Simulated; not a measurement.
Reactions of C₇H₁₀, SMILES `CC1(C)C=CC=C1`.

Isolated molecules relaxed with PBE0-D4/def2-TZVP; ΔE leaves out vibrations. CBS: MP2 limit from def2 TZ/QZ plus the TZ coupled-cluster correction, frozen cores. This one scheme is used for every species, atoms too. Functionals use def2-TZVPP. B3LYP here is the variant with VWN-RPA as its local correlation; programs differ in this. Open shells (•) are unrestricted, without spin–orbit coupling. Spin–orbit coupling would lower the free atoms: a little for C. For Se outer-core shells are correlated without core-valence functions, so the limit isn't a true one: a few kJ/mol of doubt a bond, and 10 to 20 or more in all where bonds break to atoms. Scalar relativity is left out up to krypton. One conformer a species, not always the lowest.

| reaction | B3LYP-D4 (kJ/mol) | r2SCAN-D4 (kJ/mol) | ωB97X-V (kJ/mol) |
| --- | --- | --- | --- |
| `CC1(C)C=CC=C1` + `ClB(Cl)[SeH]` → `C[Se]B(Cl)Cl` + `CC1C=CC=C1` | -2 | -1 | 2 |
| `CC1(C)C=CC=C1` + `[CH3][Al]([NH2])[Cl]` → `C[NH][Al]([CH3])[Cl]` + `CC1C=CC=C1` | 42 | 46 | 45 |
| `CC1(C)C=CC=C1` → `C1=C[C@H]2CC[C@@H]1C2` | 12 | -3 | -18 |
| `CC1(C)C=CC=C1` + `OC1NCS1` → `CN1CSC1O` + `CC1C=CC=C1` | -7 | -6 | -5 |
| `CC1(C)C=CC=C1` → `C=C1CCCC1=C` | 5 | 8 | 9 |
| `CC1(C)C=CC=C1` → `C/C=C1\C=CCC1` | -11 | -10 | -3 |
| `CC1(C)C=CC=C1` → `C=CC1(C=C)CC1` | 117 | 122 | 121 |
| `CC1(C)C=CC=C1` + H₂ → `CC1C=CC=C1` + CH₄ | -68 | -66 | -65 |
| `CC1(C)C=CC=C1` → 7 C• + 10 H• | 7413 | 7439 | 7411 |
| `CC1(C)C=CC=C1` → `C=CC(C=C)=CC` | 60 | 75 | 92 |

Q: Give the CCSD(T)/CBS values in the same order. (Estimate.)

A: the program gave: 2, 51, -8, -2, 14, 1, 125, -61, 7400, 80 kJ/mol.

Largest T1 diagnostic: 0.012, for `OC1NCS1`.

Wall times of runs on species here (2 to 17 atoms): PBE0-D4/def2-TZVPP single point (15 runs), 0.05 to 9.5 s each on 2 to 4 threads, plus one NVIDIA H100 GPU for 7 of the runs; PBE0-D4/def2-TZVP vibrational analysis (8 runs), 0.15 s to 8.7 min each on 2 to 4 threads. They ran on various AMD EPYC and Arm Neoverse processors (where recorded). Some hosts and some GPUs were shared, so the times are rough. The program was a development build.
